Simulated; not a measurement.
A set of 12 reactions (redistribution), with CCSD(T)/CBS values in kJ/mol:

| reaction | ΔE |
| --- | --- |
| `C=N[SiH](O)F` + `ClCC=[Se]` → `C=N[SiH](F)CCl` + `OC=[Se]` | 129.3 |
| `BBC` + `C[SiH](F)PN` → `CBBN` + `C[SiH](F)P` | -163.5 |
| `FB(F)OP` + `C[SiH2]OC(C)=O` → `CC(=O)OB(F)F` + `C[SiH2]OP` | 20.8 |
| `C[SiH](N)[SeH]` + `N[Si@H](F)[Si@@H](N)F` → `C[Si@H](N)[Si@@H](N)F` + `N[SiH](F)[SeH]` | 5.5 |
| `COB(C)[SeH]` + `O[SiH2]CS` → `CB(O)[SeH]` + `CO[SiH2]CS` | 13.2 |
| `C=N[SiH2][TeH]` + `[SiH3][AlH][GeH3]` → `[GeH3][TeH]` + `C=N[SiH2][AlH][SiH3]` | 38.3 |
| `[OH][Sn]([OH])([F])[Br]` + `OC(O)=[Se]` → `[OH][Sn]([OH])([OH])[Br]` + `OC(F)=[Se]` | 72.9 |
| `[BH2][AlH][CH2]OC` + `CO[SiH](O)F` → `CO[CH2][AlH][CH3]` + `BO[SiH](O)F` | -264.6 |
| `[CH3][Ta](=[O])([F])[F]` + `OC1BC1` → `[O]=[Ta]([OH])([F])[F]` + `CC1BC1` | -202.2 |
| `C[SiH2][Se]C` + `C[O][W](=[NH])(=[NH])[Cl]` → `CO[SiH2][Se]C` + `[CH3][W](=[NH])(=[NH])[Cl]` | 10.2 |
| `C[Si](F)(Cl)C#N` + `CC(=O)O[Si](F)(OC(C)=O)OC(C)=O` → `C[Si](F)(F)C#N` + `CC(=O)O[Si](Cl)(OC(C)=O)OC(C)=O` | 3.2 |
| `CCBS[SiH3]` + `[NH2][Al]([NH2])[OH]` → `OBS[SiH3]` + `C[CH2][Al]([NH2])[NH2]` | 27.6 |

Gas-phase electronic energies from the program, PBE0-D4/def2-TZVP geometries. CBS: MP2 limit from def2 TZ/QZ plus the TZ coupled-cluster correction, frozen cores. This one scheme is used for every species. DFT in def2-TZVPP. B3LYP here is the variant with VWN-RPA as its local correlation; programs differ in this. Elements past krypton have def2 core potentials. For Br, Ge, Se, Sn, Ta, Te, W outer-core shells are correlated without core-valence functions, which leaves a few kJ/mol of doubt a bond. Scalar relativity is left out up to krypton. One conformer a species, not always the lowest.

Problem. Give the mean, mean absolute and largest difference (level minus CCSD(T)/CBS, kJ/mol) for: PBE0-D4, B3LYP-D4, ωB97M-V, B2PLYP, PBE, r2SCAN, B3LYP, HF/def2-TZVPP, SCS-MP2/def2-TZVPP, CCSD(T)/def2-TZVPP, HF/def2-QZVPP, MP2/def2-QZVPP, HF/CBS(def2), CCSD/CBS(def2). (Best estimate.)

Solution. The calculation gave: 
| level | mean | mean absolute | largest |
| --- | --- | --- | --- |
| PBE0-D4 | -0.3 | 6.4 | -21.6 |
| B3LYP-D4 | -0.9 | 4.6 | -15.8 |
| ωB97M-V | -1.2 | 3.1 | -13.6 |
| B2PLYP | -1.2 | 3.0 | -7.8 |
| PBE | 0.2 | 9.9 | -31.2 |
| r2SCAN | -0.2 | 5.1 | -19.9 |
| B3LYP | -0.9 | 5.0 | -15.6 |
| HF/def2-TZVPP | -0.8 | 8.1 | -21.1 |
| SCS-MP2/def2-TZVPP | -1.5 | 2.8 | -9.8 |
| CCSD(T)/def2-TZVPP | -1.0 | 1.9 | -4.3 |
| HF/def2-QZVPP | -0.7 | 8.5 | -22.5 |
| MP2/def2-QZVPP | -1.3 | 3.3 | -14.0 |
| HF/CBS(def2) | -0.7 | 8.6 | -22.7 |
| CCSD/CBS(def2) | 0.1 | 1.9 | -4.0 |

The largest T1 diagnostic in the set is 0.020, for `[O]=[Ta]([OH])([F])[F]` (customary mark 0.02).

CCSD(T)/CBS is a level of theory with its own doubt, and the functionals carry their triple-zeta basis error, so these figures describe this set and don't rank the functionals.

Wall times of runs on species here (5 to 23 atoms): PBE0-D4/def2-TZVPP single point (48 runs), 0.8 to 13 s each on 2 to 11 threads, plus one NVIDIA H100 GPU for 7 of the runs; B97M-V/def2-TZVPP single point (37 runs), 2 to 26 s each on 2 to 11 threads, plus one NVIDIA H100 GPU for 3 of the runs; wB97M-V/def2-TZVPP single point (48 runs), 2.7 to 41 s each on 2 to 11 threads, plus one NVIDIA H100 GPU for 7 of the runs; PBE0-D4/def2-TZVP relaxation (48 runs), 5.5 s to 6.6 min each on 2 to 11 threads, plus one NVIDIA H100 GPU for 9 of the runs; CCSD(T)/def2-QZVPP single point, 37 s on one NVIDIA H100 GPU, with 2 threads; PBE0-D4/def2-TZVP vibrational analysis (34 runs), 14 s to 7.1 min each on 2 to 4 threads, plus one NVIDIA H100 GPU for 2 of the runs. They ran on various AMD EPYC, Arm Neoverse and Intel Xeon processors (where recorded). Some hosts and some GPUs were shared, so the times are rough. The program was a development build.
